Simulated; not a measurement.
Pa38+, 53 electrons, occupied as [Kr] 4d10 4f7.

Method: scalar-relativistic Kohn-Sham, SCAN, spin-polarised, spherical densities, finite nucleus; open shells are filled with parallel spins first (spin-orbit coupling, left out, can overturn this in heavy ions); meta-GGA in the generalised Kohn-Sham scheme; Fermi nuclear charge, rms radius 5.6995 fm; computed with a radial shooting solver on a logarithmic mesh with Libxc functionals.

Energy parts (Ry):
total: -52777.5741
kinetic: 61971.2707
electron-nucleus: -127653.3854
Hartree: 13718.5966
exchange-correlation: -814.0560

Orbitals (lengths in bohr, moments of r in powers of bohr; r(max) is where P^2 peaks):
| orbital | occ. | eigenvalue (Ry) | <1/r> | r(max) |
|---|---|---|---|---|
| 1s down | 1 | -8412.530 | 120.2 | 0.008288 |
| 1s up | 1 | -8412.528 | 120.2 | 0.008288 |
| 2s up | 1 | -1654.938 | 28.37 | 0.04909 |
| 2s down | 1 | -1654.882 | 28.37 | 0.04909 |
| 2p up | 3 | -1398.018 | 23.83 | 0.04183 |
| 2p down | 3 | -1397.969 | 23.83 | 0.04183 |
| 3s up | 1 | -495.2068 | 10.50 | 0.1386 |
| 3s down | 1 | -494.3938 | 10.52 | 0.1385 |
| 3p up | 3 | -423.2255 | 9.222 | 0.1410 |
| 3p down | 3 | -422.3109 | 9.240 | 0.1409 |
| 3d up | 5 | -359.7570 | 8.556 | 0.1154 |
| 3d down | 5 | -358.9905 | 8.571 | 0.1153 |
| 4s up | 1 | -196.5966 | 4.748 | 0.3041 |
| 4s down | 1 | -195.2078 | 4.730 | 0.3043 |
| 4p up | 3 | -171.7905 | 4.250 | 0.3218 |
| 4p down | 3 | -170.4944 | 4.232 | 0.3221 |
| 4d up | 5 | -146.9778 | 3.909 | 0.3209 |
| 4d down | 5 | -145.6473 | 3.890 | 0.3214 |
| 4f up | 7 | -122.1273 | 3.632 | 0.2709 |

The highest occupied level is 4f up at -1661.6 eV. For comparison, the ionisation energy in NIST's Atomic Spectra Database is 1670 eV (theoretical). In exact Kohn-Sham theory the highest level is minus the ionisation energy, but local and semilocal functionals leave it too shallow, through self-interaction and a potential that decays too fast; potentials with the right tail come closer. The density falls to 0.001 e/bohr^3 at r = 1.01 bohr. Summed over all electrons, <r^2> = 3.590 bohr^2, which gives a Langevin (diamagnetic) susceptibility term of -2.84 x 10^-6 cm^3/mol. The electron density at the nucleus is 6.286e+06 e/bohr^3 (large components only).

Empty levels of this run are not shown, since the potential may be unsettled where no density lies.

The calculation behind this needed 0.22 s on one thread (processor not recorded).
